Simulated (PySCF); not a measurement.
Calculation: PBE0-D3(BJ)/def2-TZVP in PySCF.

```python
import json, numpy as np
from pyscf import gto, dft
from fastk import lowrank_exchange
atoms = """
O      1.995346    -0.567993    -0.561747
C      1.693805     0.187986     0.373418
Si     0.580564    -1.191296     0.884974
Si    -1.277612    -0.082750    -0.154999
H      2.157759     1.179873     0.474421
H     -0.920627     0.952798    -1.165901
H     -2.031974     0.581931     0.950085
H     -2.197261    -1.060548    -0.800251
"""
def scf(charge, spin, dm0=None):
    mol = gto.M(atom=atoms, basis='def2-tzvp', ecp={}, charge=charge, spin=spin, verbose=4, max_memory=1680)
    mf = dft.KS(mol, xc='pbe0').density_fit(auxbasis="def2-universal-jkfit")
    mf.disp = 'd3bj'
    mf.grids.level = 3
    mf.conv_tol = 1e-8
    mf.max_cycle = 60
    mf.kernel(dm0)
    if not mf.converged:
        mf = mf.newton().run(mf.mo_coeff, mf.mo_occ).undo_soscf()
    return mf
mf = scf(0, 0)
lowrank_exchange(mf)  # same exchange matrices as the stock routine, built faster for response steps
e, occ = np.ravel(mf.mo_energy), np.ravel(mf.mo_occ)
ev = 27.211386245988
occupied, empty = np.sort(e[occ > 0]) * ev, np.sort(e[occ == 0]) * ev
print("highest occupied levels (eV):", np.round(occupied[-6:], 3))
print("lowest empty levels (eV):", np.round(empty[:6], 3))
res = dict(converged=bool(mf.converged), energy=mf.e_tot, dispersion=float(mf.get_dispersion()) if mf.do_disp() else 0.0, nlc=bool(mf.do_nlc()), nao=mf.mol.nao, cycles=mf.cycles,
           occupied=occupied[-8:].tolist(), empty=empty[:8].tolist(), dipole=mf.dip_moment().tolist(), s2=float(mf.spin_square()[0]),
           mulliken=mf.mulliken_pop(verbose=3)[1].tolist(), meta_lowdin=mf.mulliken_meta(verbose=3)[1].tolist())
mf.grids = dft.gen_grid.Grids(mf.mol).set(level=1).build()  # coarser grid for the response steps
res["stable_to_uks"] = bool(mf.stability(internal=False, external=True, return_status=True)[3])
json.dump(res, open("result.json", "w"))
```

Output (fastk is a local helper that only speeds up exchange builds; the second block of atomic charges is the meta-Löwdin one):

```
nuclear repulsion = 186.372121099079
number of shells = 64
number of NR pGTOs = 250
number of NR cGTOs = 160
basis = def2-tzvp
ecp = {}

******** <class 'pyscf.df.df_jk.DFRKS'> ********
method = DFRKS
initial guess = minao
damping factor = 0
level_shift factor = 0
DIIS = <class 'pyscf.scf.diis.CDIIS'>
diis_start_cycle = 1
diis_space = 8
diis_damp = 0
SCF conv_tol = 1e-08
SCF conv_tol_grad = None
SCF max_cycles = 60
direct_scf = False
XC library pyscf.dft.libxc version 7.1.2
    S. Lehtola, C. Steigemann, M. J. T. Oliveira, and M. A. L. Marques,  SoftwareX 7, 1–5 (2018)
XC functionals = pbe0
    C. Adamo and V. Barone,  J. Chem. Phys. 110, 6158 (1999)
    M. Ernzerhof and G. E. Scuseria,  J. Chem. Phys. 110, 5029 (1999)
radial grids:
    Treutler-Ahlrichs [JCP 102, 346 (1995); DOI:10.1063/1.469408] (M4) radial grids

becke partition: Becke, JCP 88, 2547 (1988); DOI:10.1063/1.454033
grids dens level: 3
symmetrized grids: False
small_rho_cutoff = 0
Initial guess from minao.
tot grids = 105792
******** <class 'pyscf.df.df.DF'> ********
auxbasis = def2-universal-jkfit
Calc dispersion correction with DFTD3.
Parameters: xc=pbe0, version=d3bj, atm=False
init E= -694.5183592007
  HOMO = -0.235021925194772  LUMO = -0.12407530957345  gap/eV = 3.01901
cycle= 1 E= -694.239210021589  delta_E= 0.279  |g|= 0.67  |ddm|= 2.18
  HOMO = -0.205054183136716  LUMO = -0.0494676239805495  gap/eV = 4.23373
cycle= 2 E= -693.567237591845  delta_E= 0.672  |g|= 1.86  |ddm|= 1.31
  HOMO = -0.234909661528761  LUMO = -0.0833961488271347  gap/eV = 4.12289
cycle= 3 E= -694.327170463887  delta_E= -0.76  |g|= 0.0784  |ddm|= 1.03
  HOMO = -0.241188818763433  LUMO = -0.0731788678853668  gap/eV = 4.57178
cycle= 4 E= -694.328388557704  delta_E= -0.00122  |g|= 0.0498  |ddm|= 0.127
  HOMO = -0.239506826047062  LUMO = -0.078453086763293  gap/eV = 4.38250
cycle= 5 E= -694.329143699186  delta_E= -0.000755  |g|= 0.0179  |ddm|= 0.0561
  HOMO = -0.23937346533387  LUMO = -0.0761271456197565  gap/eV = 4.44216
cycle= 6 E= -694.329224055115  delta_E= -8.04e-05  |g|= 0.00432  |ddm|= 0.0157
  HOMO = -0.239342063306985  LUMO = -0.0764847528630082  gap/eV = 4.43157
cycle= 7 E= -694.32922967341  delta_E= -5.62e-06  |g|= 0.00146  |ddm|= 0.00421
  HOMO = -0.239362000207265  LUMO = -0.0765054694451476  gap/eV = 4.43155
cycle= 8 E= -694.329230468383  delta_E= -7.95e-07  |g|= 0.000257  |ddm|= 0.00213
  HOMO = -0.239337878776084  LUMO = -0.0764937066654137  gap/eV = 4.43122
cycle= 9 E= -694.329230501843  delta_E= -3.35e-08  |g|= 9.31e-05  |ddm|= 0.000524
  HOMO = -0.239346675422574  LUMO = -0.076495573376958  gap/eV = 4.43140
cycle= 10 E= -694.329230506381  delta_E= -4.54e-09  |g|= 2.07e-05  |ddm|= 0.000189
  HOMO = -0.239344811804813  LUMO = -0.0764936780793409  gap/eV = 4.43141
Extra cycle  E= -694.329230506464  delta_E= -8.25e-11  |g|= 2.2e-05  |ddm|= 5.13e-05
converged SCF energy = -694.329230506464
highest occupied levels (eV): [-12.416 -10.205  -9.815  -9.54   -7.79   -6.513]
lowest empty levels (eV): [-2.081 -1.883  0.032  0.93   1.413  1.635]
Calc dispersion correction with DFTD3.
Parameters: xc=pbe0, version=d3bj, atm=False
Dipole moment(X, Y, Z, Debye):  0.43484,  1.45674,  0.84006
 ** Mulliken atomic charges  **
charge of    0O =     -0.22118
charge of    1C =      0.04951
charge of    2Si =      0.07897
charge of    3Si =      0.00046
charge of    4H =      0.13709
charge of    5H =     -0.01626
charge of    6H =     -0.01724
charge of    7H =     -0.01135
 ** Mulliken atomic charges  **
charge of    0O =     -0.35476
charge of    1C =      0.06209
charge of    2Si =      0.19979
charge of    3Si =      0.18887
charge of    4H =      0.12670
charge of    5H =     -0.07838
charge of    6H =     -0.07323
charge of    7H =     -0.07108
tot grids = 33072
rhf_real2complex: lowest eigs of H = [0.1036941  0.10974003 0.12803496]
<class 'pyscf.df.df_jk.DFRKS'> wavefunction is stable in the real -> complex stability analysis
rhf_external: lowest eigs of H = [0.05245596 0.07191476 0.09313836]
<class 'pyscf.df.df_jk.DFRKS'> wavefunction is stable in the RHF/RKS -> UHF/UKS stability analysis
```

Cost: roughly 40 core-seconds.
